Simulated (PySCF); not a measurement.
Gas-phase reaction: Ag₂ + N₂H₂ ⇌ 2 AgH + N₂

Energies from PySCF, thermal terms from the rigid-rotor harmonic-oscillator model, ideal gas at 1 bar. † marks an energy on the PBE0/def2-TZVP geometry and frequencies. MP2 freezes the core. All species are closed-shell singlets. B3LYP is the form with VWN-RPA correlation. Ag: scalar-relativistic def2 core potential, no spin-orbit coupling. MP2 isn't extrapolated to the basis-set limit.

```json
[
 {"level": "B3LYP/def2-TZVP†", "ΔH°(298 K), kJ": "-48"},
 {"level": "BLYP/def2-TZVP†", "ΔH°(298 K), kJ": "-60"},
 {"level": "HF/def2-TZVP†", "ΔH°(298 K), kJ": "-73"},
 {"level": "MP2/def2-SVP†", "ΔH°(298 K), kJ": "…"},
 {"level": "MP2/def2-TZVPP†", "ΔH°(298 K), kJ": "…"},
 {"level": "PBE0/def2-QZVP†", "ΔH°(298 K), kJ": "-31"},
 {"level": "PBE0/def2-SVP†", "ΔH°(298 K), kJ": "…"},
 {"level": "r2SCAN/def2-TZVP†", "ΔH°(298 K), kJ": "…"}
]
```

Problem. Complete the blanks.

Solution. 
- MP2/def2-SVP†, ΔH°(298 K), kJ: -67
- MP2/def2-TZVPP†, ΔH°(298 K), kJ: -65
- PBE0/def2-SVP†, ΔH°(298 K), kJ: -27
- r2SCAN/def2-TZVP†, ΔH°(298 K), kJ: -51
